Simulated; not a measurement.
Species: Ar V. Configuration: [He] 2s2 2p5 3s2 3p3 (not the ground configuration). All-electron calculation, scalar-relativistic Kohn-Sham, BLYP, spin-polarised, spherical densities, finite nucleus; open shells are filled with parallel spins first; Fermi nuclear charge, rms radius 3.4274 fm. Program: a radial shooting solver on a logarithmic mesh with Libxc functionals.

Unscreened Slater integrals over Kohn-Sham orbitals (cm^-1). They are taken over the spin-up orbitals.

integral    value
F0(3p,3p)  157460
F2(3p,3p)   80300
F0(3p,3s)  160980
G1(3p,3s)  107860
F0(3p,2p)  211940
F2(3p,2p)   42928
G0(3p,2p)   17321
G2(3p,2p)   17907
F0(3p,2s)  208180
G1(3p,2s)   13339
F0(3s,3s)  164850
F0(3s,2p)  217700
G1(3s,2p)   18569
F0(3s,2s)  214820
G0(3s,2s)   14841
F0(2p,2p)  552230
F2(2p,2p)  258420
F0(2p,2s)  515230
G1(2p,2s)  301650
F0(2s,2s)  490930

Derived for the open shells (J is the average intra-shell exchange parameter used in DFT+U). 2p: J = F2/5 = 51680 cm^-1. 3p: J = F2/5 = 16060 cm^-1.

Run time: the calculation behind this took 0.13 s of wall time on one thread (processor not recorded).
